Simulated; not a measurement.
Reactions of C$_{2}$H$_{6}$GeOSi (`O[SiH2]C#[C][GeH3]`).

Isolated molecules relaxed with PBE0-D4/def2-TZVP; ΔE leaves out vibrations. CCSD(T)/CBS adds triple-zeta CCSD(T) − MP2 to the extrapolated MP2 energy (def2 sets, frozen cores). This one scheme is used for every species. DFT in def2-TZVPP. For Ge outer-core shells are correlated without core-valence functions, which leaves a few kJ/mol of doubt a bond. Scalar relativity is left out up to krypton. One conformer a species, not always the lowest.

```csv
reaction,PBE0-D4 (kJ/mol),ωB97X-V (kJ/mol),CCSD(T)/CBS(def2) (kJ/mol)
`O[SiH2]C#[C][GeH3]` + `CC=O` → `O=C[CH2][GeH3]` + `C#C[SiH2]O`,28,29,27
`O[SiH2]C#[C][GeH3]` + `C=C[SiH2]S` → `C=C[SiH2][S][GeH3]` + `C#C[SiH2]O`,-37,-33,-34
`O[SiH2]C#[C][GeH3]` + `O[SiH2][SiH3]` → `O[SiH]([SiH3])[GeH3]` + `C#C[SiH2]O`,-8,1,0
`O[SiH2]C#[C][GeH3]` + `OPO` → `O[P](O)[GeH3]` + `C#C[SiH2]O`,7,14,16
`O[SiH2]C#[C][GeH3]` + `O[SiH2][SiH3]` → `O[SiH2]O[SiH2][SiH3]` + `C#[C][GeH3]`,-81,-90,-89
`O[SiH2]C#[C][GeH3]` + `CBC` → `C[B](C)[GeH3]` + `C#C[SiH2]O`,19,25,22
`O[SiH2]C#[C][GeH3]` + `OCF` → `O[SiH2]OCF` + `C#[C][GeH3]`,-54,-64,-62
`O[SiH2]C#[C][GeH3]` + `N=C=S` → `S=C=[N][GeH3]` + `C#C[SiH2]O`,-27,-34,-32
`O[SiH2]C#[C][GeH3]` + `N[SiH2][AlH2]` → `O[SiH2]N[SiH2][AlH2]` + `C#[C][GeH3]`,-30,-34,-35
`O[SiH2]C#[C][GeH3]` + NH₃ → `NC#[C][GeH3]` + `O[SiH3]`,83,87,104
```

Largest T1 diagnostic: 0.019, for `N=C=S`.

Wall-clock times of runs on species here: PBE0-D4/def2-TZVP vibrational analysis (18 runs), 7.5 s to 3.6 min each. They ran on 2 to 4 threads of various AMD EPYC, Arm Neoverse and Intel Xeon processors (where recorded), plus one NVIDIA H100 GPU for one of the runs. Some shared hosts and GPUs; development build.
